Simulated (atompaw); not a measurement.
## Pseudopotential generation for technetium: PAW (atompaw), PBE, scalar-relativistic.

Input for atompaw 4.2.0.5:

```
Tc 43
GGA-PBE scalarrelativistic loggrid 1500 logderivrange -3 5 201
5 5 4 0 0 0
5 0 1.75
5 1 0.25
4 2 5
0 0 0
c
c
c
c
v
c
c
c
v
c
v
2
3.00 2.20 2.90 2.05
y
0.6
n
y
3.2
n
y
0.35
n
custom rrkj vanderbiltortho besselshape
3 1 troulliermartins
3.00
3.00
3.00
3.00
2.50
3.00
PWSCFOUT
UPFDX 0.0125d0 UPFXMIN -7.d0 UPFZMESH 43.d0
END
```

Command:

```bash
atompaw < Tc.input > Tc.log
```

Output (summary file):

```
[... start of the log left out ...]
   Valence                  :     -271.55513747278377

 PAW parameters:
       lmax =            2
         rc =    3.0147522391435491
        irc =         1119
   rc_shape =    2.2116065705409640
    rc_vloc =    2.9127450568440052
    rc_core =    2.0644709928851461
   Vloc: Norm-conserving Troullier-Martins with l= 3;e=   1.0000E+00
   Projector type: RRKJ pseudization + Vanderbilt ortho.
   Bessel compensation charge shape zeroed at   2.2116E+00

 Number of basis functions     6
 No.   n  nodes  l      Energy         Cp coeff         Occ
  1    5    4    0   -0.3890356E+00  0.9354558E+02  0.1750000E+01
  2  999    5    0    0.6000000E+00  0.2208704E+01  0.0000000E+00
  3    5    3    1   -0.1172953E+00  0.3190769E+02  0.2500000E+00
  4  999    4    1    0.3200000E+01  0.6292347E+00  0.0000000E+00
  5    4    1    2   -0.5165739E+00 -0.5618875E+01  0.5000000E+01
  6  999    2    2    0.3500000E+00 -0.3754659E+00  0.0000000E+00

 Eigenvalues of overlap operator (in the basis of projectors):
    1       -4.95078924E+00
    2        2.83340771E-02
    3        3.54829827E-01
    4        4.07759756E+01
    5        4.58618903E+01
    6        5.42708609E+01

The overlap operator has at least one negative eigenvalue!
It might be not positive definite...
Program is stopping.
This probably means that your projectors are too similar
or that your PAW basis is incomplete.
Advice: try to change your input parameters (f.i. : reference energies).
```

The run stopped because the overlap operator built from these waves and projectors is not positive definite.

The run took about 5 s on one core of a shared server CPU.
